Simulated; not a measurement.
Values are calculated unless marked as measured or tabulated.
Initial-state core-level shifts of the dubnium ion Db2+ when its valence configuration changes from [Rn] 5f14 6d2 7s1. Level of theory: Dirac Kohn-Sham, PBE, spin-unpolarised, spherical densities, finite nucleus; open shells fill j = l - 1/2 first; Fermi nuclear charge, rms radius 5.96 fm (estimated from 0.836 A^(1/3) + 0.57 fm) (a radial shooting solver on a logarithmic mesh with Libxc functionals). Shifts are changes of the shell-averaged eigenvalues in eV (positive: less bound); the change of the density at the nucleus, which sets a Mossbauer isomer shift, is in e/bohr^3, on a base of 1.878e+07.

| valence | 1s | 4s | 4d | 5p | density at nucleus |
|---|---|---|---|---|---|
| 5f13 6d3 7s1 | -6.418 | -7.271 | -7.236 | -6.820 | +424 |
| 5f13.5 6d2 7s1 7p0.5 | -4.776 | -5.228 | -5.212 | -5.015 | +314 |
| 5f14 6d1 7s1 7p1 | -3.151 | -3.215 | -3.217 | -3.218 | +207 |
| 5f13 6d2 7s1 7p1 | -9.654 | -10.578 | -10.544 | -10.120 | +646 |
| 5f14 6d1 7s2 | -2.060 | -2.120 | -2.123 | -2.127 | +912 |
| 5f14 6d2 7p1 | -1.092 | -1.094 | -1.093 | -1.092 | -692 |
| 5f14 6d3 | +1.928 | +1.990 | +1.993 | +2.000 | -835 |
| 5f13 6d2 7s2 | -8.589 | -9.506 | -9.473 | -9.052 | +1395 |
| 5f13.5 6d2.5 7s1 | -3.189 | -3.608 | -3.592 | -3.396 | +210 |

Cost: 10 timed runs behind this needed 0.22 to 0.24 s of wall time each (median 0.23 s), on one thread (processor not recorded).
